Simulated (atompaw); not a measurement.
# boron PAW (atompaw): all-electron and pseudo phase curves

* Element: boron
* Generator: atompaw 4.2.0.5
* Type: PAW
* Functional: PBEsol
* Relativity: non-relativistic
* Frozen core: [He]
* Valence charge: 3
* Reference configuration: 2s2 2p0.5 (charge +0.5)
* Partial waves: 2s (bound): rc 2.70 bohr; 2s channel at -0.15 Ry: rc 2.70 bohr; 2p (bound): rc 2.70 bohr; 2p channel at 1.95 Ry: rc 2.70 bohr; 3d channel at 0.3 Ry: rc 2.50 bohr
* Local potential: ultrasoft scheme with l = 3 at 0 Ry, radius 2.60 bohr
* Core correction: smooth core density matched at 1.80 bohr
* Augmentation charge: besselshape compensation charge, radius 2.35 bohr; PAW radius 2.70 bohr; waves and projectors: custom polynom2 7 10 vanderbiltortho

The phase is arctan(r·u′/u) with u = r·R(r), unwrapped; energies in Ry, scanned from -3 to 5 Ry. A pole is an energy at which the radial function vanishes at the test radius. The pseudo phase is shifted by a multiple of π to meet the all-electron one at the reference energy, and phase errors are pseudo minus all-electron; the curves can meet again beyond the range given. Levels narrower than the energy grid can be missing from the lists of poles.

Q: For each channel, where are the poles, and over which energies does the pseudopotential scatter like the atom?

A:

```
channel  radius (bohr)  reference energy (Ry)  poles, all-electron  poles, pseudo  unbroken range about the reference energy with phases within 0.05 rad  phase error 1 Ry above the reference energy (rad)
      s           2.71                  -1.03          -0.56, 4.71    -0.56, 4.35                                                              below 5.0                                             +0.000
      p           2.71                  -0.59          -0.11, 4.22          -0.08                                                              below 4.2                                             +0.020
      d           2.71                   0.30                 2.51     1.05, 3.63                                                              below 1.0                                             -3.038
```

Phases in the p channel:

```tsv
E (Ry)	all-electron	pseudo
-3.00	1.331	1.345
-2.52	1.300	1.316
-2.04	1.252	1.270
-1.56	1.162	1.183
-1.08	0.891	0.918
-0.60	-0.836	-0.836
-0.12	-1.564	-1.552
0.36	-1.752	-1.733
0.84	-1.921	-1.896
1.32	-2.259	-2.228
1.80	-3.337	-3.332
2.28	-4.221	-4.212
2.76	-4.480	-4.459
3.24	-4.593	-4.564
3.72	-4.661	-4.623
4.20	-4.710	-4.662
4.68	-4.753	-4.691
```

Timing: the atompaw run behind this took 0.28 s on one thread (processor not recorded).
